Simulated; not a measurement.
`CC[SiH2]Br` + `C=N` → `C=N[SiH2]Br` + `CC`  (ligand exchange at the Si–C bond)

Calculated with an electronic-structure code (gas phase, PBE0-D4/def2-TZVP geometries, no zero-point term in ΔE). CCSD(T)/CBS adds triple-zeta CCSD(T) − MP2 to the extrapolated MP2 energy (def2 sets, frozen cores). This one scheme is used for every species. Functionals use def2-TZVPP. For Br outer-core shells are correlated without core-valence functions, which leaves a few kJ/mol of doubt a bond. Scalar relativity is left out up to krypton. One conformer a species, not always the lowest.

```csv
level,ΔE (eV)
LDA (SPW92),-0.39
BHLYP-D4,-0.49
PBE,-0.40
CCSD/CBS(def2),-0.42
```

Problem. What does CCSD(T)/CBS give? (Best estimate.)

Solution. The calculation gave: -0.42 eV. The listed levels differ from it by 0.03, -0.07, 0.02, 0.00 eV.

Largest T1 diagnostic among the species: 0.012.

Leaving LDA and LC-ωPBE aside and taking each functional with its dispersion term where it has one, the values, not all of them listed here, spread over 0.10 eV, from BHLYP-D4 to PBE-D4. In def2-TZVPP, CCSD(T) changes the Hartree–Fock value by +0.14 eV (the triples alone add +0.01 eV) and MP2 changes it by +0.10 eV.

CCSD(T)/CBS has its own doubt, a few kJ/mol and more with outer-core shells, so smaller differences from it don't rank the levels.

Wall-clock times of runs on species here (5 to 11 atoms): PBE0-D4/def2-TZVPP single point (4 runs), 0.65 to 2.4 s each; PBE0-D4/def2-TZVP vibrational analysis (4 runs), 11 s to 1.9 min each. They ran on 2 to 4 threads of Arm Neoverse V2 or Intel Xeon Platinum 8581C (where recorded). Some hosts were shared, so the times are rough. The program was a development build.
